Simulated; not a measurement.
`FC(F)C1CO1` + `OC(F)(F)F` → `FC(F)OC(F)(F)F` + `C1CO1`  (substitution at a C–C bond)

Calculated with an electronic-structure code (gas phase, PBE0-D4/def2-TZVP geometries, no zero-point term in ΔE). CCSD(T)/CBS adds triple-zeta CCSD(T) − MP2 to the extrapolated MP2 energy (def2 sets, frozen cores). Functionals use def2-TZVPP. Each species was taken in one conformer, which may not be the lowest.

| level | ΔE (kJ/mol) | difference from CCSD(T)/CBS |
| --- | --- | --- |
| ωB97X-V | 34.2 | -6.1 |
| ωB97M-V | 35.8 | -4.5 |
| r2SCAN | 33.7 | -6.6 |
| HF/def2-TZVPP | 30.5 | -9.8 |
| SCS-MP2/def2-TZVPP | 38.4 | -1.9 |
| CCSD(T)/def2-TZVPP | 36.9 | -3.4 |
| SCS-MP2/def2-QZVPP | 40.3 | 0.0 |
| HF/CBS(def2) | 30.1 | -10.2 |
| MP2/CBS(def2) | 43.6 | 3.3 |
| CCSD/CBS(def2) | 40.5 | 0.2 |
| CCSD(T)/CBS | 40.3 | 0 |

Largest T1 diagnostic among the species: 0.012.

In def2-TZVPP, CCSD(T) changes the Hartree–Fock value by +6.5 kJ/mol (the triples alone add −0.2 kJ/mol) and MP2 changes it by +9.8 kJ/mol.

CCSD(T)/CBS has its own doubt, a few kJ/mol and more with outer-core shells, so smaller differences from it don't rank the levels.

Wall times of runs on species here (6 to 10 atoms): B97M-V/def2-TZVPP single point (3 runs), 2.4 to 16 s each; PBE0-D4/def2-TZVP vibrational analysis (3 runs), 15 s to 5.8 min each. They ran on 2 threads (processor not recorded). The program was a development build.
